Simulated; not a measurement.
Fm XLIV, configuration [Kr] 4d10 4f11.

Method: non-relativistic Kohn-Sham, PBE, spin-polarised, spherical densities, point nucleus; open shells are filled with parallel spins first (spin-orbit coupling, left out, can overturn this in heavy ions); relativity is left out, which matters for an element this heavy; computed with a radial shooting solver on a logarithmic mesh with Libxc functionals.

Energy parts (hartree):
| part | energy |
|---|---|
| total | -30253.7933 |
| kinetic | 30250.1535 |
| electron-nucleus | -68128.0993 |
| Hartree | 8056.3217 |
| exchange-correlation | -432.1692 |

Orbitals (lengths in bohr, moments of r in powers of bohr; <r^-3> diverges for s and p1/2; r(90%) holds 90 % of the orbital's charge):
| orbital | occ. | eigenvalue (hartree) | <r> | <r^-3> | r(90%) |
|---|---|---|---|---|---|
| 1s up | 1 | -4450.861 | 0.01511 | - | 0.0268 |
| 1s down | 1 | -4450.862 | 0.01511 | - | 0.0268 |
| 2s up | 1 | -834.7066 | 0.06303 | - | 0.0964 |
| 2s down | 1 | -834.6901 | 0.06303 | - | 0.0964 |
| 2p up | 3 | -811.8196 | 0.05309 | 36540 | 0.0855 |
| 2p down | 3 | -811.8101 | 0.05309 | 36540 | 0.0855 |
| 3s up | 1 | -259.4219 | 0.1554 | - | 0.226 |
| 3s down | 1 | -259.1869 | 0.1553 | - | 0.226 |
| 3p up | 3 | -248.0950 | 0.1470 | 8492 | 0.218 |
| 3p down | 3 | -247.8829 | 0.1469 | 8502 | 0.218 |
| 3d up | 5 | -226.9985 | 0.1269 | 1560 | 0.195 |
| 3d down | 5 | -226.8484 | 0.1268 | 1562 | 0.195 |
| 4s up | 1 | -107.7064 | 0.3181 | - | 0.450 |
| 4s down | 1 | -107.5060 | 0.3184 | - | 0.450 |
| 4p up | 3 | -102.3087 | 0.3149 | 2460 | 0.450 |
| 4p down | 3 | -102.1053 | 0.3151 | 2453 | 0.450 |
| 4d up | 5 | -92.29901 | 0.3052 | 427.0 | 0.445 |
| 4d down | 5 | -92.08243 | 0.3055 | 425.5 | 0.446 |
| 4f up | 7 | -78.63500 | 0.2809 | 118.8 | 0.422 |
| 4f down | 4 | -78.37137 | 0.2813 | 118.6 | 0.423 |
| 5s up | 0 | -58.55548 | 0.5648 | - | 0.781 |
| 5s down | 0 | -58.47547 | 0.5653 | - | 0.782 |
| 5p up | 0 | -56.01216 | 0.5694 | 933.6 | 0.792 |
| 5p down | 0 | -55.93235 | 0.5700 | 930.6 | 0.792 |

The highest occupied level is 4f down at -2132.6 eV. Spin moment in Bohr magnetons: 3. Summed over all electrons, <r^2> = 3.378 bohr^2, which gives a Langevin (diamagnetic) susceptibility term of -2.68 x 10^-6 cm^3/mol. For comparison, the ionisation energy in NIST's Atomic Spectra Database is 2030 eV (theoretical). In exact Kohn-Sham theory the highest level is minus the ionisation energy, but local and semilocal functionals leave it too shallow, through self-interaction and a potential that decays too fast; potentials with the right tail come closer.

Time and hardware: the calculation behind this took 0.16 s on one thread (processor not recorded).
